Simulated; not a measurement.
Ideal-gas functions of CH$_{4}$Cl$_{2}$SeSi, SMILES `C[Se][SiH](Cl)Cl` at 800 K and 1 bar, from a frequency run at PBE0-D4/def2-TZVP.

Molar mass 194.0 g/mol, point group C1 (symmetry number 1), electronic degeneracy 1, moments of inertia 256.934, 458.296, 670.936 u Å². Harmonic wavenumbers (cm⁻¹, unscaled): 47, 96, 109, 145, 181, 219, 409, 542, 587, 606, 759, 801, 921, 929, 1308, 1462, 1469, 2253, 3080, 3182, 3188.

Use S(trans) = R[1.5 ln M + 2.5 ln T − 1.1517]; rotational temperatures θ = 24.2544 K / I; S(rot) = R[ln(√π/σ · √(T³/θAθBθC)) + 1.5]; for each mode x = 1.438777 ν̃/T, S = R[x/(eˣ − 1) − ln(1 − e⁻ˣ)] and H = RT x/(eˣ − 1); 1 cm⁻¹ = 0.0119627 kJ/mol; R = 8.31446 J/(mol·K).

Question: By hand: the entropy, in J/(mol·K).

Answer: Translation 195.1. Rotation: θ = 0.0944, 0.0529, 0.0362 K, giving 136.4. Vibration, mode by mode: 28.86, 22.93, 21.88, 19.51, 17.68, 16.11, 11.05, 8.85, 8.24, 8.00, 6.34, 5.96, 5.01, 4.95, 2.89, 2.32, 2.30, 0.74, 0.21, 0.18, 0.18, in all 194.2. Electronic 0.0. Sum 525.7 J/(mol·K).

Question: By hand: H − E and G − E in kJ/mol, counted from the electronic energy.

Answer: Zero-point energy ½ × 22293 × 0.0119627 = 133.3; thermal vibration 67.7; translation, rotation and pV give 4 RT = 26.6. H − E = 227.6 kJ/mol, and G − E = 227.6 − 800 × 525.7/1000 = -193.0 kJ/mol.

Vibration gives 37 % of the entropy, 93.2 J/(mol·K) of it from the modes under 150 cm⁻¹: soft modes count most, and the harmonic formula is weakest for them. The sum counts one conformer and one mirror image; others add a mixing term.

Wall times of runs on this molecule (9 atoms): PBE0-D4/def2-TZVP relaxation, 62 s; PBE0-D4/def2-TZVP vibrational analysis, 3.8 min. They ran on 4 threads (processor not recorded). The program was a development build.
